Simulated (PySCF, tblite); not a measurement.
Isomers of C5H13N3Si2, one GFN2-xTB conformer each. Single-point energies are computed at PBE0/pcSseg-1 (PySCF, gas phase, no added dispersion term), electronic only.

```csv
SMILES,GFN2-xTB relative energy (kcal/mol)
C[Si](C)(C)n1cnc([SiH3])n1,0.0
C[Si](C)(C)n1nncc1[SiH3],15.1
```

Problem. What does PBE0/pcSseg-1 give for the same structures?

Solution. 
```
                    SMILES  PBE0/pcSseg-1 E (Eh)  PBE0/pcSseg-1 (kcal/mol)  GFN2-xTB (kcal/mol)  point group
C[Si](C)(C)n1cnc([SiH3])n1            -940.91252                       0.0                  0.0           C1
  C[Si](C)(C)n1nncc1[SiH3]            -940.88443                      17.6                 15.1           C1
```

Both levels put the same isomer lowest. 

Problem. Which frontier levels, dipoles and rotational constants go with these structures?

Solution. 
```json
{"SMILES": "C[Si](C)(C)n1cnc([SiH3])n1", "HOMO (eV, PBE0/pcSseg-1)": "-7.66", "LUMO (eV)": "-0.01", "dipole (D)": "3.87", "A, B, C (MHz)": "1951, 520.1, 478.5"}
{"SMILES": "C[Si](C)(C)n1nncc1[SiH3]", "HOMO (eV, PBE0/pcSseg-1)": "-7.51", "LUMO (eV)": "-0.52", "dipole (D)": "4.16", "A, B, C (MHz)": "1224, 864.3, 614.0"}
```

Problem. What happens when harmonic zero-point energies from GFN2-xTB frequencies are added?

Solution. 
```tsv
SMILES	ZPE (kcal/mol)	electronic (kcal/mol)	with ZPE (kcal/mol)
C[Si](C)(C)n1cnc([SiH3])n1	108.1	0.0	0.0
C[Si](C)(C)n1nncc1[SiH3]	108.2	17.6	17.7
```

The zero-point energies span 0.1 kcal/mol. The order is unchanged.

Wall times with 23 atoms in the input, where recorded: PBE0/pcSseg-1 NMR shielding in PySCF (2 runs), 59 s to 2.9 min each. They ran on one thread of Arm Neoverse V1 (where recorded). Some hosts were shared with other jobs, which can slow a run.
